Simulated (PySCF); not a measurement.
## Electronic absorption of C4H7F3O

Species: C4H7F3O.
Atom-mapped SMILES: `[CH3:1][O:2][CH2:3][CH2:4][C:5]([F:6])([F:7])[F:8]` (hydrogens: H9, H10, H11 on C1; H12, H13 on C3; H14, H15 on C4)

Geometry (GFN2-xTB, Å), atoms numbered from 1 in this order:
```xyz
15
C4H7F3O angstrom
C     -2.5790    0.0016    0.2172
O     -1.3592   -0.6051   -0.1302
C     -0.2406    0.1662    0.2276
C      1.0108   -0.5993   -0.2020
C      2.2657    0.1674    0.1494
F      2.3763    0.3978    1.4672
F      2.3188    1.3685   -0.4473
F      3.3769   -0.4876   -0.2160
H     -3.3631   -0.6789   -0.1063
H     -2.6998    0.9679   -0.2871
H     -2.6511    0.1568    1.3003
H     -0.2225    0.3360    1.3159
H     -0.2737    1.1471   -0.2726
H      0.9940   -0.7633   -1.2801
H      1.0419   -1.5671    0.2997
```

Computed, not measured: TDDFT B3LYP/def2-SVPD, vertical, gas phase, core orbitals frozen in the response (PySCF).

| state | E (eV) | E (hartree) | f | symmetry | main configurations (H = HOMO, L = LUMO) |
| --- | --- | --- | --- | --- | --- |
| S1 | 6.94 | 0.2552 | 0.021 | A″ | H→L (97%) |
| S2 | 7.61 | 0.2798 | 0.0038 | A″ | H→L+1 (96%) |
| S3 | 8.00 | 0.2938 | 0.0073 | A″ | H→L+4 (92%) |
| S4 | 8.07 | 0.2964 | 0.022 | A″ | H→L+2 (97%) |
| S5 | 8.12 | 0.2983 | 0.042 | A′ | H→L+3 (98%) |
| S6 | 8.70 | 0.3199 | 0.016 | A′ | H-1→L (93%) |
| S7 | 8.78 | 0.3228 | 0.0063 | A″ | H→L+6 (88%) |
| S8 | 8.94 | 0.3285 | 0.0001 | – | H→L+5 (86%) |

Triplets, Tamm–Dancoff:

```csv
state,E (eV),λ (nm),"main configurations (H = HOMO, L = LUMO)"
T1,6.79,182.5,H→L (93%)
T2,7.54,164.4,H→L+1 (83%)
T3,7.62,162.8,"H→L+4 (78%), H→L+1 (10%)"
```

The lowest singlet lies at 6.94 eV (179 nm, vacuum ultraviolet) and is weak; its leading configuration is HOMO→LUMO (97%). The most intense listed level is S5 at 8.12 eV (153 nm, f = 0.042), 1.17 eV above S1. Löwdin shares by element: HOMO oxygen 61%, carbon 20% or more, hydrogen 4% or more (atoms not listed hold the other 15%); LUMO carbon 38% or more, hydrogen 15% or more (atoms not listed hold the other 47%). The listed states span 1.99 eV, and the widest gap between neighbours is 0.67 eV (S1 to S2). Orbital energies (eV): HOMO-3 -10.57, HOMO-2 -10.51, HOMO-1 -9.34, HOMO -7.66, LUMO 0.30, LUMO+1 0.76, LUMO+2 1.32. The oscillator strengths of these states sum to 0.119; summed over the whole spectrum of an exact calculation they would give the number of electrons, 66 (Thomas–Reiche–Kuhn). Symmetry labels in Cs follow from the direction of the transition dipole and are given only for states with f of 0.002 or more. Singlets were solved by full linear response, triplets in the Tamm–Dancoff approximation.

Hardware: one thread, Arm Neoverse V2 (shared host). Cost: 37 s wall.

One conformer stands for the species.
